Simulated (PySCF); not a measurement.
The aim was a calculation of C3H6Cl, charge +1, singlet, at a GFN2-xTB geometry (a state made from the parent by changing its charge) with PySCF with CASSCF(8,6)/STO-3G.

Here is a job for PySCF.
```python
from pyscf import gto, scf, mcscf
import numpy

mol = gto.M(
    atom='''
C    -1.10401249    0.48482792   -1.12583163
C     0.04196490    0.15890465   -0.29869899
C     1.38918690    0.50131911   -0.72355802
Cl   -0.18340695   -0.61104169    1.14476132
H    -1.12171925    1.56187077   -1.32887410
H    -0.98401953    0.03865780   -2.11986129
H    -2.05480224    0.17712093   -0.69879588
H     2.02221324   -0.39144568   -0.76312597
H     1.88489099    1.12759176    0.02569292
H     1.40851908    1.00360305   -1.68744641
''',
    basis='sto-3g',
    charge=1,
    verbose=4,
)

mf = scf.RHF(mol)
mf.kernel()
mc = mcscf.CASSCF(mf, 6, 8)
mc.fix_spin_(ss=0.0)
mc.max_cycle_macro = 1
mc.kernel()
occ = numpy.linalg.eigvalsh(mc.fcisolver.make_rdm1(mc.ci, mc.ncas, mc.nelecas))[::-1]
ss = mc.fcisolver.spin_square(mc.ci, mc.ncas, mc.nelecas)[0]
print('natural occupations', occ.round(4), ' <S^2>', round(ss, 4))
```

It wrote (shortened):

```
******** <class 'pyscf.mcscf.mc1step.CASSCF'> ********
CAS (4e+4e, 6o), ncore = 16, nvir = 8
max_cycle_macro = 1
max_cycle_micro = 4
conv_tol = 1e-07
conv_tol_grad = None
orbital rotation max_stepsize = 0.02
orbital rotation threshold for CI restart = 0.01
augmented hessian ah_max_cycle = 30
augmented hessian ah_conv_tol = 1e-12
augmented hessian ah_linear dependence = 1e-14
augmented hessian ah_level shift = 1e-08
augmented hessian ah_start_tol = 2.5
augmented hessian ah_start_cycle = 3
augmented hessian ah_grad_trust_region = 3
kf_trust_region = 3
kf_interval = 4
ci_response_space = 4
ci_grad_trust_region = 3
with_dep4 0
natorb = False
canonicalization = True
sorting_mo_energy = False
ao2mo_level = 2
internal_rotation = False
******** <class 'pyscf.fci.addons.SpinPenaltyFCISolver'> ********
max. cycles = 50
conv_tol = 1e-08
davidson only = True
linear dependence = 1e-12
level shift = 0.001
max iter space = 12
nroots = 1
pspace_size = 400
spin = None
CASCI E = -570.023021178972  S^2 = 0.0000000
Set conv_tol_grad to 0.000316228
macro iter   1 ( 21 JK    4 micro), CASSCF E = -570.036183142813  dE = -1.31619638e-02  S^2 = 0.0000000
               |grad[o]|=0.0174  |grad[c]|=0.0121  |ddm|=0.0442  |maxRot[o]|=0.278
1-step CASSCF not converged,   1 macro ( 21 JK   4 micro) steps
CASSCF canonicalization
Density matrix diagonal elements [1.99886774 1.97979353 1.97001193 1.99903383 0.02993497 0.022358  ]
CASSCF energy = -570.036183142813
CASCI E = -570.036183142813  E(CI) = -14.9238211123242  S^2 = 0.0000000
natural occupations [1.9999 1.999  1.9793 1.9766 0.0234 0.0218]  <S^2> 0.0
```

Problem. Why isn't this the intended calculation, and what should change?

Solution. max_cycle_macro is too small. The run doesn't converge: `1-step CASSCF not converged,   1 macro ( 21 JK   4 micro) steps`. Mend: leave the default.
```diff
 mc.fix_spin_(ss=0.0)
-mc.max_cycle_macro = 1
 mc.kernel()
```
The mended run converges to -570.05773 Eh.
